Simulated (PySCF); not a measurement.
Steps of a relaxation of [Ac(CO)]3+

[Ac(CO)]3+ (singlet). PySCF 2.14.0, RKS PBE0, Ac Stuttgart RSC 1997 with ECP60, C def2-SVP, O def2-SVP; non-relativistic Hamiltonian with scalar-relativistic core potentials where named; density fitting; no spin-orbit coupling. Origin of the start: template. Columns: position (Å) and force (eV/Å). Energies are counted from the last step; some of the 7 steps are shown. Forces carry noise of the integration grid, about 0.01 to 0.03 eV/Å.

Run from Python with OMP_NUM_THREADS=2. Where DIIS fails, smearing, a level shift and second-order steps follow.
It took 28 s on 2 threads of Arm Neoverse V2, with other jobs on the host, from the converged density of the start.

```xyz
3
step 0  E = 0.416 eV
Ac    0.0000    0.0000   -0.3478     0.00    0.00   -2.49
C     0.0000    0.0000    2.1638     0.00    0.00    7.33
O     0.0000    0.0000    3.3138     0.00    0.00   -4.84
```

```xyz
3
step 2  E = 0.056 eV
Ac    0.0000    0.0000   -0.4446     0.00    0.00   -0.86
C     0.0000    0.0000    2.2308     0.00    0.00    0.98
O     0.0000    0.0000    3.3434     0.00    0.00   -0.12
```

```xyz
3
step 4  E = 0.001 eV
Ac    0.0000    0.0000   -0.5262     0.00    0.00   -0.09
C     0.0000    0.0000    2.2718     0.00    0.00    0.16
O     0.0000    0.0000    3.3841     0.00    0.00   -0.07
```

Task: Where does the relaxation end?

Result: It converges at step 6 in C∞v:
```xyz
3
step 6  E = 0
Ac    0.0000    0.0000   -0.5376
C     0.0000    0.0000    2.2777
O     0.0000    0.0000    3.3896
```

Task: How did the contacts change?

Result: 
| contact | start (Å) | end (Å) |
| --- | --- | --- |
| Ac1–C2 (CO) | 2.512 | 2.815 |
